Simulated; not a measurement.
Input (B3LYP-D3(BJ)/def2-TZVP):

Input:
```yaml
crystal:
  periodic: [false, false, false]
  atoms:
    - {symbol: Si, position_ang: [0.22396894, 0.17469441, 0.93320440]}
    - {symbol: F, position_ang: [0.93826917, 1.25543030, -0.25672085]}
    - {symbol: Cl, position_ang: [-1.14971325, -1.49000833, -0.60505146]}
basis:
  gaussian:
    orbitals: def2-TZVP
hamiltonian:
  xc: b3lyp
  dispersion: d3bj
total_charge: -1
magnetization: {spin_polarized: true, initial_magnetization: 1}
relax: {f_tol: 0.002, max_steps: 150}
```

Output:

```
Functional definition: B3LYP
integrals: 0.03 GiB planned
680 factors; their error is unknown
mean field: 0.39 GiB planned
mean field evaluation 1: about -23121.1857 eV, gradient 1.7e1 eV
mean field evaluation 2: about -23119.6717 eV, gradient 3.1e1 eV
mean field evaluation 4: about -23122.3655 eV, gradient 8.3e-1 eV
mean field evaluation 8: about -23122.4339 eV, gradient 2.4e-2 eV
mean field evaluation 16: about -23122.4339 eV, gradient 6.2e-5 eV
mean field -23122.43392763 eV, -849.7337738918 hartree, gradient 6.2e-5 eV, S^2 0.756187; 1 other end points of the search recorded, 0 dependent functions left out
the calculation of the forces begins
reference -23122.43412273 eV, -849.7337810616 hartree; 21, 20 occupied and 84, 85 virtual orbitals, 680 factors
relax step   1: F+E_penalty+E_count = -23122.53592979 eV  Δ(F+E_penalty+E_count) = +0.000e0 eV  max|allowed force component| = 1.530e0 eV/Å  Δτ_max = 0.0000 Å  (38 SCF iters, accepted)
these checks for a lower state are left out or cut short: starts, cluster_reference, orbital_swaps, neighbouring_geometries, increment
integrals: 0.03 GiB planned
680 factors; their error is unknown
mean field: 0.39 GiB planned
mean field -23122.59844449 eV, -849.7398197749 hartree, gradient 2.1e-5 eV, S^2 0.756208; 0 other end points of the search recorded, 0 dependent functions left out
the calculation of the forces begins
reference -23122.59863896 eV, -849.7398269216 hartree; 21, 20 occupied and 84, 85 virtual orbitals, 680 factors
relax step   2: F+E_penalty+E_count = -23122.70386384 eV  Δ(F+E_penalty+E_count) = -1.679e-1 eV  max|allowed force component| = 1.589e0 eV/Å  Δτ_max = 0.1807 Å  (34 SCF iters, accepted)
these checks for a lower state are left out or cut short: starts, cluster_reference, orbital_swaps, neighbouring_geometries, increment
integrals: 0.03 GiB planned
680 factors; their error is unknown
mean field: 0.40 GiB planned
mean field evaluation 32: about -23122.6847 eV, gradient 7.0e-2 eV
mean field -23122.68469466 eV, -849.7429894101 hartree, gradient 1.5e-5 eV, S^2 0.756720; 0 other end points of the search recorded, 0 dependent functions left out
the calculation of the forces begins
reference -23122.68488811 eV, -849.7429965192 hartree; 21, 20 occupied and 84, 85 virtual orbitals, 680 factors
relax step   3: F+E_penalty+E_count = -23122.79373871 eV  Δ(F+E_penalty+E_count) = -8.987e-2 eV  max|allowed force component| = 7.620e-1 eV/Å  Δτ_max = 0.1962 Å  (37 SCF iters, accepted)
these checks for a lower state are left out or cut short: starts, cluster_reference, orbital_swaps, neighbouring_geometries, increment
integrals: 0.03 GiB planned
680 factors; their error is unknown
mean field: 0.40 GiB planned
mean field -23122.73833487 eV, -849.7449606516 hartree, gradient 1.2e-5 eV, S^2 0.756650; 0 other end points of the search recorded, 0 dependent functions left out
the calculation of the forces begins
reference -23122.73852870 eV, -849.7449677745 hartree; 21, 20 occupied and 84, 85 virtual orbitals, 680 factors
relax step   4: F+E_penalty+E_count = -23122.84586907 eV  Δ(F+E_penalty+E_count) = -5.213e-2 eV  max|allowed force component| = 4.440e-1 eV/Å  Δτ_max = 0.0837 Å  (33 SCF iters, accepted)
these checks for a lower state are left out or cut short: starts, cluster_reference, orbital_swaps, neighbouring_geometries, increment
integrals: 0.03 GiB planned
680 factors; their error is unknown
mean field: 0.39 GiB planned
mean field -23122.74408907 eV, -849.7451721143 hartree, gradient 1.5e-5 eV, S^2 0.756693; 0 other end points of the search recorded, 0 dependent functions left out
the calculation of the forces begins
reference -23122.74428315 eV, -849.7451792469 hartree; 21, 20 occupied and 84, 85 virtual orbitals, 680 factors
relax step   5: F+E_penalty+E_count = -23122.85144791 eV  Δ(F+E_penalty+E_count) = -5.579e-3 eV  max|allowed force component| = 2.623e-1 eV/Å  Δτ_max = 0.0111 Å  (32 SCF iters, accepted)
these checks for a lower state are left out or cut short: starts, cluster_reference, orbital_swaps, neighbouring_geometries, increment
integrals: 0.03 GiB planned
680 factors; their error is unknown
mean field: 0.40 GiB planned
mean field -23122.74715777 eV, -849.7452848871 hartree, gradient 1.6e-5 eV, S^2 0.756722; 0 other end points of the search recorded, 0 dependent functions left out
the calculation of the forces begins
reference -23122.74735191 eV, -849.7452920214 hartree; 21, 20 occupied and 84, 85 virtual orbitals, 680 factors
relax step   6: F+E_penalty+E_count = -23122.85455057 eV  Δ(F+E_penalty+E_count) = -3.103e-3 eV  max|allowed force component| = 1.280e-2 eV/Å  Δτ_max = 0.0092 Å  (32 SCF iters, accepted)
these checks for a lower state are left out or cut short: starts, cluster_reference, orbital_swaps, neighbouring_geometries, increment
integrals: 0.03 GiB planned
680 factors; their error is unknown
mean field: 0.40 GiB planned
mean field evaluation 64: about -23122.7471 eV, gradient 6.4e-5 eV
mean field -23122.74713032 eV, -849.7452838784 hartree, gradient 9.5e-6 eV, S^2 0.756714; 0 other end points of the search recorded, 0 dependent functions left out
the calculation of the forces begins
reference -23122.74732442 eV, -849.7452910113 hartree; 21, 20 occupied and 84, 85 virtual orbitals, 680 factors
relax step   7: F+E_penalty+E_count = -23122.85456621 eV  Δ(F+E_penalty+E_count) = -1.564e-5 eV  max|allowed force component| = 8.962e-3 eV/Å  Δτ_max = 0.0027 Å  (28 SCF iters, accepted)
these checks for a lower state are left out or cut short: starts, cluster_reference, orbital_swaps, neighbouring_geometries, increment
integrals: 0.03 GiB planned
680 factors; their error is unknown
mean field: 0.40 GiB planned
mean field -23122.74714083 eV, -849.7452842647 hartree, gradient 3.1e-5 eV, S^2 0.756718; 0 other end points of the search recorded, 0 dependent functions left out
the calculation of the forces begins
reference -23122.74733494 eV, -849.7452913979 hartree; 21, 20 occupied and 84, 85 virtual orbitals, 680 factors
relax step   8: F+E_penalty+E_count = -23122.85457008 eV  Δ(F+E_penalty+E_count) = -3.870e-6 eV  max|allowed force component| = 3.119e-4 eV/Å  Δτ_max = 0.0006 Å  (23 SCF iters, accepted)
integrals: 0.03 GiB planned
680 factors; their error is unknown
mean field: 0.40 GiB planned
mean field -23122.74714083 eV, -849.7452842647 hartree, gradient 3.1e-5 eV, S^2 0.756718; 1 other end points of the search recorded, 0 dependent functions left out
the calculation of the forces begins
reference -23122.74733494 eV, -849.7452913979 hartree; 21, 20 occupied and 84, 85 virtual orbitals, 680 factors
Total energy: -23122.85476419 eV, -849.7492393500 hartree
Atom 0 at     0.166661     0.103462     0.885522 Å, force    -0.000156    -0.000174    -0.000312 eV/Å
Atom 1 at     0.831537     1.116265    -0.285386 Å, force    -0.000012    -0.000024     0.000074 eV/Å
Atom 2 at    -0.985673    -1.279611    -0.528704 Å, force     0.000168     0.000198     0.000238 eV/Å
Dipole moment:    -0.028208    -0.021151    -0.152138 e Å
```
